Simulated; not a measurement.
All-electron atom: Tl38+ in [Kr] 4d7. Calculated with a radial shooting solver on a logarithmic mesh with Libxc functionals: Dirac Kohn-Sham, BLYP, spin-unpolarised, spherical densities, finite nucleus; open shells fill j = l - 1/2 first; Fermi nuclear charge, rms radius 5.4759 fm.

Radial electron density D(r) = 4 pi r^2 rho(r):

r (bohr)  D(r) (e/bohr)
0.000891          10.12
0.001005          12.07
0.001133          14.36
0.001277          17.04
0.00144           20.14
0.001637          24.00
0.001845          28.16
0.002081          32.90
0.002346          38.25
0.002645          44.23
0.002982          50.83
0.003362          58.00
0.003791          65.67
0.004274          73.71
0.004819          81.92
0.005434          90.07
0.006127          97.84
0.006908          104.9
0.007788          110.8
0.008781          115.2
0.009901          117.9
0.01125           118.6
0.01269           117.3
0.01431           114.5
0.01613           110.9
0.01819           107.4
0.0205            105.3
0.02312           105.6
0.02607           109.1
0.02939           116.1
0.03314           125.9
0.03736           136.7
0.04212           146.0
0.0475            151.4
0.05355           151.1
0.06038           144.9
0.06808           134.9
0.07737           124.4
0.08724           119.3
0.09836           121.0
0.1109            128.4
0.125             136.4
0.141             138.2
0.159             128.9
0.1792            109.1
0.2021            84.98
0.2278            65.18
0.2569            55.62
0.2896            55.64
0.3266            58.81
0.3682            57.73
0.4151            49.10
0.4681            35.12
0.532             19.95
0.5998            9.519
0.6763            3.648
0.7625            1.103
0.8597           0.2580
0.9694          0.04575
1.093          0.005933
1.232         0.0005248

D(r) has 4 maxima, at r = 0.0110, 0.0502, 0.137, 0.340 bohr, and minima at 0.0215, 0.0901, 0.272 bohr, inside which lie 2.02, 11.11, 29.24 electrons.

Cost: the calculation behind this took 0.11 s on one thread (processor not recorded).
